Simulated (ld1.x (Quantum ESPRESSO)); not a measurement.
**LDA (PZ) TM dataset for lawrencium (Lr), scalar-relativistic all-electron reference.**

- Element: Lr
- Generator: ld1.x (Quantum ESPRESSO) 7.5
- Type: norm-conserving Troullier–Martins (Kleinman–Bylander form)
- Functional: LDA (PZ)
- Relativity: scalar-relativistic
- Frozen core: [Rn]
- Valence charge: 17
- Reference configuration: 5f14 6d0 7s1 7p2
- Partial waves: 7s (bound): rc 2.25 bohr; 7p (bound): rc 3.70 bohr; 6d (bound, empty): rc 3.35 bohr; 5f (bound): rc 0.90 bohr
- Local potential: all-electron potential smoothed inside 3.45 bohr (lloc = -1)
- Core correction: none

Poles of the logarithmic derivatives, all-electron (AE) and pseudo (PS). s: poles at -0.1, 3.4 (AE) and -0.2, 1.1, 4.1 (PS) Ry. p: poles at 0.9, 4.9 (AE) and 0.7, 2.0 (PS) Ry. d: poles at -0.1, 2.5 (AE) and -0.1, 2.7 (PS) Ry. f: poles at -1.2, 1.7, 5.0 (AE) and -1.2, 2.0 (PS) Ry. Test radius 3.99 bohr.

* Cutoffs needed: 260 Ry and over 300 Ry (the cutoffs (Ry, on a coarse ladder) from which the occupation-weighted sum of valence levels, in a spherical-Bessel basis at the reference potential, stays within 10 and 1 mRy of its value at 400 Ry)
* Ghost test: no extra level below or beside the all-electron valence levels (s, p, d, f tested) (spherical-Bessel basis up to 400 Ry, 20 bohr box)
* Configuration tests: 1 of 9 tests not solved or not reliable

Run time: the run behind this needed 4.5 s on one thread (processor not recorded).
